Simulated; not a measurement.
Reactions of BH$_{10}$NSi$_{3}$ (`BN([SiH3])[SiH2][SiH3]`).

Gas-phase electronic energies from the program, PBE0-D4/def2-TZVP geometries. CCSD(T)/CBS is the MP2 limit (def2-TZVPP, def2-QZVPP) plus CCSD(T) − MP2 in def2-TZVPP, frozen cores. This one scheme is used for every species. DFT in def2-TZVPP. B3LYP here is the variant with VWN-RPA as its local correlation; programs differ in this. def2 core potentials past Kr. For In outer-core shells are correlated without core-valence functions, which leaves a few kJ/mol of doubt a bond. Each species was taken in one conformer, which may not be the lowest.

```tsv
reaction	CCSD/CBS(def2) (kJ/mol)	B3LYP-D4 (kJ/mol)	CCSD(T)/CBS(def2) (kJ/mol)
`BN([SiH3])[SiH2][SiH3]` + H–F → `BN([SiH3])[SiH2]F` + SiH₄	-154	-151	-148
`BN([SiH3])[SiH2][SiH3]` → `BN[SiH2][SiH3]` + `[SiH2]`	274	272	280
`BN([SiH3])[SiH2][SiH3]` + CH₄ → `BN([SiH3])[SiH2]C` + SiH₄	-4	0	-2
`BN([SiH3])[SiH2][SiH3]` + `C[SiH](O)O` → `C[SiH](O)O[SiH3]` + `BN([SiH3])[SiH3]`	-108	-103	-103
`BN([SiH3])[SiH2][SiH3]` + `O[SiH3]` → `[SiH3]O[SiH2][SiH3]` + `BN[SiH3]`	-63	-64	-59
`BN([SiH3])[SiH2][SiH3]` + `NC(O)(O)F` → `OC(O)(F)N[SiH3]` + `BN([SiH3])[SiH3]`	-44	-40	-42
`BN([SiH3])[SiH2][SiH3]` + `C=CNC` → `C=C([SiH3])NC` + `BN([SiH3])[SiH3]`	7	9	6
`BN([SiH3])[SiH2][SiH3]` + `BN[SiH2]Cl` → `BN([SiH2][SiH3])[SiH2]Cl` + `BN[SiH3]`	-1	-3	-1
`BN([SiH3])[SiH2][SiH3]` → `BN([SiH3])[SiH3]` + `[SiH2]`	229	233	236
`BN([SiH3])[SiH2][SiH3]` + `[OH][In]([OH])[OH]` → `[OH][In]([OH])[O][SiH3]` + `BN[SiH2][SiH3]`	-61	-57	-57
```

Largest T1 diagnostic: 0.017, for `[OH][In]([OH])[OH]`.

Wall-clock times of runs on species here (2 to 15 atoms): PBE0-D4/def2-TZVPP single point (22 runs), 0.15 to 6.5 s each on 2 to 4 threads, plus one NVIDIA H100 GPU for 2 of the runs; PBE0-D4/def2-TZVP vibrational analysis (18 runs), 0.9 s to 5.3 min each on 2 to 4 threads, plus one NVIDIA H100 GPU for one of the runs. They ran on various AMD EPYC, Arm Neoverse and Intel Xeon processors (where recorded). Some hosts and some GPUs were shared, and the program was a development build.
